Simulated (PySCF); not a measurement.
**Electron correlation in Sg⁹⁶⁺ (seaborgium, charge +96)**

Starting occupation: [Ne]. Calculation: PySCF 2.14, in an uncontracted even-tempered set (16 s from 110 bohr⁻², ratio 2.4; 14 p from 140 bohr⁻², ratio 2.4; 5 d from 470 bohr⁻², ratio 2.6; 4 f from 700 bohr⁻², ratio 2.6); X2C-1e with screened-nucleus spin-orbit coupling, Gaussian nucleus. Frozen: nothing; 10 electrons correlated; the 26 highest virtual spinors left out.

MP2 pair energies summed by pair of shells (mhartree):

```csv
pair,energy,share (%)
2p1/2-2p3/2,-118.81,20.1
2p3/2-2p3/2,-108.21,18.3
1s1/2-1s1/2,-102.60,17.4
2p3/2-2s1/2,-63.18,10.7
2p1/2-2s1/2,-42.95,7.3
1s1/2-2s1/2,-40.36,6.8
1s1/2-2p1/2,-35.00,5.9
2p1/2-2p1/2,-31.39,5.3
1s1/2-2p3/2,-27.20,4.6
2s1/2-2s1/2,-20.21,3.4
```

Total MP2 correlation energy: -589.92 mhartree.

At this charge the one-electron X2C treatment keeps the bare 1/r₁₂, with no two-electron picture change or Breit term. That inflates the 1s pair energies well beyond their four-component values.
